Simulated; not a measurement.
# CH4CuOSi: where a starting geometry ends

The starting geometry of this gas-phase doublet was optimised with GFN2-xTB.

```xyz
8

C     0.8217   -0.5420   -1.3397
Cu   -0.7929    0.6846   -1.0204
O     0.8021   -3.1322    0.2269
Si    0.5782   -2.4077   -1.0757
H    -1.9884    1.6813   -0.7878
H     1.1991   -0.3537   -2.3575
H     0.1643   -3.0198   -2.3304
H     1.6167   -0.2082   -0.6534
```

Problem. Predict what becomes of its bonds when it is optimised with PBE0-D3(BJ)/pcseg-1.

Solution. New bonds form, giving a structure given below by its coordinates. Contacts that close: Cu2–O3 (4.32 → 2.09 Å), Cu2–Si4 (3.38 → 2.48 Å).

The energy falls by 0.69 eV over 23 steps:

| step | E − E(last) (eV) |
| --- | --- |
| 1 | 0.688 |
| 3 | 0.501 |
| 6 | 0.465 |
| 8 | 0.458 |
| 11 | 0.436 |
| 13 | 0.241 |
| 16 | 0.007 |
| 18 | 0.000 |
| 21 | 0.000 |
| 23 | 0.000 |

Final geometry (Å):

```xyz
8

C     1.1633   -0.4873   -1.6753
Cu   -0.6381    0.0940   -0.7264
O    -0.5422   -1.8731   -0.0380
Si    0.4819   -2.0597   -1.2318
H    -1.8567    0.6519   -0.0216
H     1.5017   -0.2822   -2.6941
H     0.4766   -3.3193   -2.0276
H     1.8143   -0.0219   -0.9231
```

Frequencies at the end are all real (lowest 168 cm⁻¹). Open shells are spin-unrestricted. Run with an electronic-structure code, 2.5 min on 2 threads of Arm Neoverse V1, on a shared host.
